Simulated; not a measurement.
Reactions of C₂H₉BN₂, SMILES `CNBCN`.

Gas-phase electronic energies from the program, PBE0-D4/def2-TZVP geometries. CCSD(T)/CBS adds triple-zeta CCSD(T) − MP2 to the extrapolated MP2 energy (def2 sets, frozen cores). This one scheme is used for every species, atoms too. Double bonds are as drawn, so ΔE can hold a change between cis and trans. Open shells (•) are unrestricted, without spin–orbit coupling. Spin–orbit coupling would lower the free atoms: a little for B, C. Bonds to Br, Ge, Se are less sure, by a few kJ/mol each and by 10 to 20 or more in all where they break to atoms, as the def2 sets lack core-valence functions. Scalar relativity is left out up to krypton. Each species was taken in one conformer, which may not be the lowest.

Problem. Order these by ΔE at CCSD(T)/CBS, lowest first. (Best estimate.)
A. `CNBCN` + `COC[SeH]` → `COBCN` + `CNC[SeH]`
B. `CNBCN` + HCl → `NCBCl` + CH₃NH₂
C. `CNBCN` → `CCB(N)N`
D. `CNBCN` + `F/C=[CH]\[GeH2][F]` → `NCB/C=C/F` + `C[NH][GeH2][F]`
E. `CNBCN` + HBr → `CNBBr` + CH₃NH₂
F. `CNBCN` + NH₃ → `NBCN` + CH₃NH₂
G. `CNBCN` → B• + 2 C• + 9 H• + 2 N•
H. `CNBCN` + `OCF` → `CNBOCF` + CH₃NH₂

Solution. C (-2.08 eV), H (-1.19 eV), E (-0.98 eV), A (-0.07 eV), F (+0.13 eV), B (+0.43 eV), D (+0.86 eV), G (+54.34 eV).

Largest T1 diagnostic: 0.014, for B•.

Wall times of runs on species here (2 to 14 atoms): PBE0-D4/def2-TZVP relaxation (17 runs), 0.65 s to 3.6 min each; PBE0-D4/def2-TZVP vibrational analysis (10 runs), 1.5 s to 2.8 min each. They ran on 2 to 4 threads of various AMD EPYC, Arm Neoverse and Intel Xeon processors (where recorded). Some hosts were shared, and the program was a development build.
